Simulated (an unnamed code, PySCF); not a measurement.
C4H2Au2S3, SMILES c1c([S][Au])sc(c1)[S][Au], multiplicity 1.

Geometry: B3LYP-D3(BJ)/def2-SVP. The spin state was assumed, not searched. The def2 effective core potentials stand for the cores of Au; spin–orbit coupling is left out. One conformer was computed; it need not be the lowest.

Vertical ionisation energy (IE) and electron affinity (EA) in eV. Rows of orbital energies are one-electron estimates. Where ΔSCF, EOM or ADC give a negative EA the extra electron is unbound and the value depends on the basis.

```json
[
 {"level": "−ε(HOMO), −ε(LUMO), HF/def2-SVP (PySCF)", "IE": "7.22", "EA": "0.39"},
 {"level": "−ε(HOMO), −ε(LUMO), PBE/def2-SVP (PySCF)", "IE": "5.56", "EA": "4.23"},
 {"level": "ΔSCF, PBE0/def2-SVPD (unnamed code), final states of multiplicity 2 and 2", "IE": "___", "EA": "___"},
 {"level": "ΔSCF, PBE/def2-SVPD (unnamed code), final states of multiplicity 2 and 2", "IE": "7.62", "EA": "2.51"}
]
```

**Question.** Complete the blanks. (Estimate from the structure and the level; the computed values follow.)

**Answer.** 
- ΔSCF, PBE0/def2-SVPD (unnamed code), final states of multiplicity 2 and 2, IE: 7.62
- ΔSCF, PBE0/def2-SVPD (unnamed code), final states of multiplicity 2 and 2, EA: 2.30

**Question.** What vertical singlet–triplet gap does ΔSCF give with PBE0/def2-SVPD (unnamed code) and with PBE/def2-SVPD (unnamed code)? (The exact figures need the calculation; the answer reports its results.)

**Answer.** 1.60 and 1.26 eV (triplet above singlet where positive).
